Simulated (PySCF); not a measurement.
B(F)3(OMe2) (C2H6BF3O), SMILES COC.FB(F)F (of its parts, which are bonded in the computed structure), neutral, multiplicity 1.

The structure is a stationary point at PBE-D3(BJ)/def2-SVP. The isomer is the one that the SMILES or the coordinates give; other isomers of the formula were not compared.

Two levels are set side by side: PBE/def2-TZVP (PySCF) and HF/def2-TZVP (PySCF). Same geometry, gas phase. Differences are taken from unrounded values.

| quantity | HF |
|---|---|
| orbital gap (eV) | 17.04 |
| highest occupied level (eV) | -13.69 |
| lowest empty level (eV) | 3.34 |
| dipole moment (D) | 5.37 |
| mean polarisability (bohr³) | 41.4 |

Question: What does PBE give, and how far is it from HF? (Estimate from the structure and the level; the computed values follow.)

Answer: 
```
quantity                       PBE  PBE minus HF
---------------------------  -----  ------------
orbital gap (eV)              7.65         -9.38
highest occupied level (eV)  -7.83          5.86
lowest empty level (eV)      -0.18         -3.52
dipole moment (D)             4.99         -0.38
mean polarisability (bohr³)   47.5           6.2
```

PBE's occupied levels lie high since its potential decays too fast outside the molecule; exact exchange lowers them and widens the gap. PBE's more diffuse valence density responds more strongly to a field. Differences between two approximate levels are no errors against the true value.

Rough cost on one machine, each run with all the roots and properties that it gave: HF against PBE about 1/3.
